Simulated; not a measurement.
Task: Name a neutral molecule of C, F, S, Zn and H with HOMO energy (B3LYP/def2-TZVPP) between -6.90 and -6.60 eV and ideal-gas entropy at 298 K and 1 bar (rigid rotor, harmonic PBE0-D4/def2-TZVP) between 328 and 344 J/(mol·K) (PBE0-D4/def2-TZVP geometry).

Result: `[F][Zn][CH2]S` (-6.62 eV, 334 J/(mol·K)). Other molecules can fit too; these were computed, each in one conformer that needn't be the lowest.

B3LYP here is the variant with VWN-RPA as its local correlation; programs differ in this.

Wall-clock times of runs on this molecule (7 atoms): PBE0-D4/def2-TZVPP single point, 2.7 s; PBE0-D4/def2-TZVP vibrational analysis, 78 s. They ran on 4 threads (processor not recorded). The program was a development build.
